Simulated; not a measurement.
Program: an electronic-structure code. Geometries: PBE0-D4/def2-TZVP. ΔE: electronic, gas phase. CCSD(T)/CBS adds triple-zeta CCSD(T) − MP2 to the extrapolated MP2 energy (def2 sets, frozen cores). This one scheme is used for every species. DFT in def2-TZVPP. B3LYP here is the variant with VWN-RPA as its local correlation; programs differ in this. Elements past krypton have def2 core potentials. For Te outer-core shells are correlated without core-valence functions, which leaves a few kJ/mol of doubt a bond. Each species was taken in one conformer, which may not be the lowest.

`OB(O)[Te]C(F)(F)F` + H₂O → `OC(F)(F)F` + `OB(O)[TeH]`  (formal hydrolysis of a C–Te bond)

| level | ΔE (kJ/mol) | difference from CCSD(T)/CBS |
| --- | --- | --- |
| PBE-D4 | -14.1 | 2.1 |
| r2SCAN-D4 | -27.2 | -11.0 |
| PBE0-D4 | -27.8 | -11.6 |
| B3LYP-D4 | -16.7 | -0.5 |
| ωB97X-V | -28.2 | -12.0 |
| ωB97M-V | -25.4 | -9.2 |
| PBE | -20.2 | -4.0 |
| r2SCAN | -28.9 | -12.7 |
| PBE0 | -33.3 | -17.1 |
| MP2/def2-TZVPP | -23.0 | -6.8 |
| CCSD/def2-TZVPP | -33.9 | -17.7 |
| CCSD(T)/def2-TZVPP | -28.3 | -12.1 |
| HF/def2-QZVPP | -63.0 | -46.8 |
| MP2/def2-QZVPP | -15.6 | 0.6 |
| MP2/CBS(def2) | -10.9 | 5.3 |
| CCSD/CBS(def2) | -21.8 | -5.6 |
| CCSD(T)/CBS | -16.2 | 0 |

Largest T1 diagnostic among the species: 0.013.

In def2-TZVPP, CCSD(T) changes the Hartree–Fock value by +35.9 kJ/mol (the triples alone add +5.6 kJ/mol) and MP2 changes it by +41.2 kJ/mol. The D4 term adds +9.9 kJ/mol with B3LYP and +5.5 kJ/mol with PBE0; it sums over pairs of atoms, weighted by their polarisabilities, and B3LYP, whose exchange is more repulsive, gets the larger term. From PBE to PBE0 (25 % exact exchange), in def2-TZVPP and without D4, ΔE moves by −13.1 kJ/mol.

CCSD(T)/CBS has its own doubt, a few kJ/mol and more with outer-core shells, so smaller differences from it don't rank the levels.

Wall-clock times of runs on species here (3 to 10 atoms): CCSD(T)/def2-QZVPP single point, 1.4 s on 2 threads; r2SCAN-D4/def2-TZVPP single point (4 runs), 0.45 to 4.3 s each on 2 threads, plus one NVIDIA H100 GPU for one of the runs; wB97M-V/def2-TZVPP single point (4 runs), 0.55 to 10 s each on 2 threads, plus one NVIDIA H100 GPU for one of the runs; PBE0-D4/def2-TZVP vibrational analysis (3 runs), 0.8 to 92 s each on 2 threads. The processor was AMD EPYC 7R13 (where recorded). Some hosts and some GPUs were shared, and the program was a development build.
